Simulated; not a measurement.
Fractional charge and spin in the 6p shell of radium: the spin-up occupation runs from 2 to 3 and the spin-down occupation from 1 to 2; the fullest corner is Ra3+, [Hg] 6p(up 3, down 2). Calculated with a radial shooting solver on a logarithmic mesh with Libxc functionals: scalar-relativistic Kohn-Sham, r2SCAN, spin-polarised, spherical densities, finite nucleus; meta-GGA in the generalised Kohn-Sham scheme; Fermi nuclear charge, rms radius of each element as measured or else 0.836 A^(1/3) + 0.57 fm. Energy (eV) above the fullest corner. The planes named below are the two flat planes that join the four corners, with an edge along up + down = one added electron.

down \ up,2,2.5,3
1,100.459,70.789,43.821
1.5,71.444,44.734,20.668
2,45.035,21.228,0.000

Corners above the fullest one (they belong to Ra4+ and the next ion): (up 3, down 1) 43.821 eV, (up 2, down 2) 45.035 eV, (up 2, down 1) 100.46 eV. With half an added electron in each spin the energy lies 0.306 eV from the planes, and with half an added electron in spin up alone -1.351 eV. The planes are only a guide here: the flat-plane condition holds for ground states with one frontier orbital, while this shell is degenerate and averaged over m.

Time and hardware: 9 timed runs behind this needed 0.33 to 0.36 s of wall time each (median 0.35 s), on one thread (processor not recorded).
